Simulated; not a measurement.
Charge is removed step by step from the 7s down level of neutral moscovium, starting from [Rn] 5f14 6d10 7s(up 1, down 1) 7p3. Method: scalar-relativistic Kohn-Sham, PBE, spin-polarised, spherical densities, point nucleus; open shells are filled with parallel spins first (spin-orbit coupling, left out, can overturn this in heavy ions); computed with a radial shooting solver on a logarithmic mesh with Libxc functionals.

| removed (e) | E - E(0) (eV) | eigenvalue (eV) | E minus straight line (eV) |
|---|---|---|---|
| 0 | 0.000 | -18.096 | 0.000 |
| 0.1 | 1.848 | -18.880 | -0.372 |
| 0.2 | 3.774 | -19.679 | -0.664 |
| 0.3 | 5.781 | -20.492 | -0.876 |
| 0.4 | 7.870 | -21.318 | -1.006 |
| 0.5 | 10.043 | -22.157 | -1.053 |
| 0.6 | 12.299 | -23.007 | -1.015 |
| 0.7 | 14.642 | -23.868 | -0.892 |
| 0.8 | 17.071 | -24.739 | -0.683 |
| 0.9 | 19.587 | -25.620 | -0.386 |
| 1 | 22.192 | -26.509 | 0.000 |

Removing the whole electron costs 22.192 eV by Delta-SCF, against 18.096 eV from minus the eigenvalue at the starting occupation. Slater's transition state (half an electron removed) gives 22.157 eV. Integrating minus the eigenvalue over the occupation (Janak's theorem) gives 22.205 eV. In this scalar-relativistic scheme the density is built from large components alone, so the theorem holds only approximately. The mean slope of the eigenvalue, de/dn, is 8.41 eV per electron.

Run times: 11 timed runs behind this took 0.41 to 0.43 s of wall time each (median 0.42 s), on one thread (processor not recorded).
